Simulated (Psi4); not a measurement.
Here is a job for Psi4 on the HCO radical, with its C–O bond stretched to 1.8 times its usual length.
```
memory 2 GB

molecule mol {
0 2
C    -0.480854    0.337057    0.028066
O     1.369023   -0.702962   -0.062527
H    -1.489715   -0.096492    0.009715
}

set {
  basis def2-svp
  reference uhf
  stability_analysis follow
  scf_type pk
}

energy('scf')
print_variables()
```

Question: What dipole moment does HF/def2-SVP (Psi4) give?

Answer: 2.20 D

Question: Predict the <S^2> from HF/def2-SVP.

Answer: 1.574

Question: Give the nuclear repulsion energy at the level HF/def2-SVP.

Answer: 16.2974 Eh

The dipole moment and <S^2> belong to the state on which the SCF converged, which isn't shown to be the lowest. Its <S^2> is far above that of a pure doublet: with the C–O bond stretched, the UHF state is heavily spin-contaminated, so its dipole moment isn't that of HCO at equilibrium. The nuclear repulsion energy depends on the geometry alone.
